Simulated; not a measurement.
A set of 12 reactions (ligand exchange), with CCSD(T)/CBS values in kJ/mol:

```
                                                                           reaction      ΔE
                                   `OB[SiH]1SS1` + `C=CS` → `C=CSBO` + `[SiH2]1SS1`   -77.4
        `O[SiH2]O[SiH](O)O` + `O[Si](O)(F)F` → `O[SiH](O)O[Si](O)(F)F` + `O[SiH2]O`    -4.6
                     `[Cl][GeH2][SeH]` + `O[SiH2]F` → `F[SiH2][O][GeH2][Cl]` + H₂Se     6.4
                                       `[F][SnH2][F]` + HBr → `[F][SnH2][Br]` + H–F   -50.5
                        `[OH][AlH][SbH][Cl]` + H₂S → `[OH][AlH][SH]` + `[Cl][SbH2]`   -51.4
       `B[SiH2][CH]1[NH][AlH]1` + `N[SiH3]` → `B[SiH2]N[SiH3]` + `[CH2]1[NH][AlH]1`   -49.7
                              `C[SiH2]C(C)=S` + `[AsH3]` → `C[SiH2][AsH2]` + `CC=S`   -29.6
`C=N[SiH](C)[SiH3]` + `[OH][Ga]([OH])[F]` → `[OH][Ga]([F])[O][SiH3]` + `C=N[SiH2]C`  -102.8
                             `[GeH3][CH]1BOB1` + `O=CO` → `O=C[O][GeH3]` + `B1CBO1`   -21.8
                                             `ClBB[SeH]` + HBr → `ClBBr` + `B[SeH]`   -90.5
            `C=[C](C)[AlH2]` + `OC[SiH2][SiH3]` → `[AlH2][O]C[SiH2][SiH3]` + `C=CC`  -140.3
                                     `O=C=[N][InH2]` + HBr → `[Br][InH2]` + `N=C=O`   -66.3
```

Program: an electronic-structure code. Geometries: PBE0-D4/def2-TZVP. ΔE: electronic, gas phase. CCSD(T)/CBS is the MP2 limit (def2-TZVPP, def2-QZVPP) plus CCSD(T) − MP2 in def2-TZVPP, frozen cores. This one scheme is used for every species. DFT in def2-TZVPP. def2 core potentials past Kr. For As, Br, Ga, Ge, In, Sb, Se, Sn outer-core shells are correlated without core-valence functions, which leaves a few kJ/mol of doubt a bond. Scalar relativity is left out up to krypton. One conformer a species, not always the lowest.

Give the mean, mean absolute and largest difference (level minus CCSD(T)/CBS, kJ/mol) for: PBE-D4, r2SCAN-D4, PBE0-D4, ωB97M-V, r2SCAN, PBE0, HF/def2-TZVPP, SCS-MP2/def2-TZVPP, CCSD/def2-TZVPP, CCSD(T)/def2-TZVPP, HF/def2-QZVPP, MP2/def2-QZVPP, SCS-MP2/def2-QZVPP, HF/CBS(def2). (Estimate.)

The calculation gave: 
```
             level   mean  mean absolute  largest
            PBE-D4    6.3            8.2     29.3
         r2SCAN-D4    0.4            3.6      8.8
           PBE0-D4    3.2            5.7     18.7
           ωB97M-V   -0.7            2.5      7.2
            r2SCAN    0.2            3.9      9.3
              PBE0    2.4            5.5     15.8
     HF/def2-TZVPP  -10.0           10.6    -34.9
SCS-MP2/def2-TZVPP   -2.7            4.9    -13.7
   CCSD/def2-TZVPP   -1.3            3.3     -5.9
CCSD(T)/def2-TZVPP    0.0            2.1      5.6
     HF/def2-QZVPP  -10.3           11.3    -37.4
    MP2/def2-QZVPP   -1.8            2.8     -8.3
SCS-MP2/def2-QZVPP   -2.8            4.3    -13.8
      HF/CBS(def2)  -10.4           11.5    -37.7
```

The largest T1 diagnostic in the set is 0.018, for `N=C=O` (customary mark 0.02).

CCSD(T)/CBS is a level of theory with its own doubt, and the functionals carry their triple-zeta basis error, so these figures describe this set and don't rank the functionals.

Wall-clock times of runs on species here (2 to 14 atoms): PBE-D4/def2-TZVPP single point (46 runs), 0.2 to 16 s each on 2 to 4 threads, plus one NVIDIA H100 GPU for 2 of the runs; r2SCAN-D4/def2-TZVPP single point (46 runs), 0.45 to 18 s each on 2 to 4 threads, plus one NVIDIA H100 GPU for 2 of the runs; wB97M-V/def2-TZVPP single point (46 runs), 0.55 to 26 s each on 2 to 4 threads, plus one NVIDIA H100 GPU for 2 of the runs; CCSD(T)/def2-TZVPP single point (46 runs), 0.25 s to 22 min each on 2 to 4 threads, plus one NVIDIA H100 GPU for 4 of the runs; PBE0-D4/def2-TZVP relaxation (46 runs), 0.6 s to 4.3 min each on 2 to 4 threads, plus one NVIDIA H100 GPU for 2 of the runs; PBE0-D4/def2-TZVP vibrational analysis (39 runs), 1.2 s to 3.2 min each on 2 to 4 threads. They ran on various AMD EPYC, Arm Neoverse and Intel Xeon processors (where recorded). Some hosts and some GPUs were shared with other jobs. The program was a development build.
